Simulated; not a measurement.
Consider the ligand exchange at the Si–O bond: `N[SiH](F)OCF` + `N[SiH2]S` → `N[SiH2]S[SiH](N)F` + `OCF`.

Gas-phase electronic energies from the program, PBE0-D4/def2-TZVP geometries. CCSD(T)/CBS is the MP2 limit (def2-TZVPP, def2-QZVPP) plus CCSD(T) − MP2 in def2-TZVPP, frozen cores. DFT in def2-TZVPP. B3LYP here is the variant with VWN-RPA as its local correlation; programs differ in this. One conformer a species, not always the lowest.

```
             level  ΔE (kJ/mol)  difference from CCSD(T)/CBS
            PBE-D4         13.7                        -17.9
         r2SCAN-D4         26.4                         -5.2
           PBE0-D4         18.5                        -13.1
          B3LYP-D4         30.4                         -1.2
           ωB97X-V         31.4                         -0.2
           ωB97M-V         29.9                         -1.7
            B2PLYP         38.7                          7.1
               PBE         21.5                        -10.1
            r2SCAN         28.4                         -3.2
              PBE0         25.6                         -6.0
             B3LYP         43.0                         11.4
     HF/def2-TZVPP         58.4                         26.8
    MP2/def2-TZVPP         28.1                         -3.5
SCS-MP2/def2-TZVPP         35.5                          3.9
   CCSD/def2-TZVPP         38.5                          6.9
CCSD(T)/def2-TZVPP         33.1                          1.5
     HF/def2-QZVPP         61.0                         29.4
    MP2/def2-QZVPP         28.1                         -3.5
SCS-MP2/def2-QZVPP         35.5                          3.9
      HF/CBS(def2)         61.3                         29.7
     MP2/CBS(def2)         26.6                         -5.0
    CCSD/CBS(def2)         37.0                          5.4
       CCSD(T)/CBS         31.6                            0
```

Largest T1 diagnostic among the species: 0.011.

The D4 term adds −12.7 kJ/mol with B3LYP and −7.1 kJ/mol with PBE0; it sums over pairs of atoms, weighted by their polarisabilities, and B3LYP, whose exchange is more repulsive, gets the larger term. From PBE to PBE0 (25 % exact exchange), in def2-TZVPP and without D4, ΔE moves by +4.2 kJ/mol. In def2-TZVPP, CCSD(T) changes the Hartree–Fock value by −25.4 kJ/mol (the triples alone add −5.5 kJ/mol) and MP2 changes it by −30.4 kJ/mol.

CCSD(T)/CBS has its own doubt, a few kJ/mol and more with outer-core shells, so smaller differences from it don't rank the levels.

Wall-clock times of runs on species here (6 to 13 atoms): PBE-D4/def2-TZVPP single point (4 runs), 0.85 to 2.6 s each on 2 to 4 threads, plus one NVIDIA H100 GPU for one of the runs; r2SCAN-D4/def2-TZVPP single point (4 runs), 1.6 to 5.5 s each on 2 to 4 threads, plus one NVIDIA H100 GPU for one of the runs; MP2/def2-QZVPP single point (4 runs), 3.4 to 25 s each on 2 to 4 threads, plus one NVIDIA H100 GPU for one of the runs; PBE0-D4/def2-TZVP vibrational analysis (2 runs), 24 to 75 s each on 2 threads. They ran on various AMD EPYC and Arm Neoverse processors (where recorded). Some hosts and some GPUs were shared with other jobs. The program was a development build.
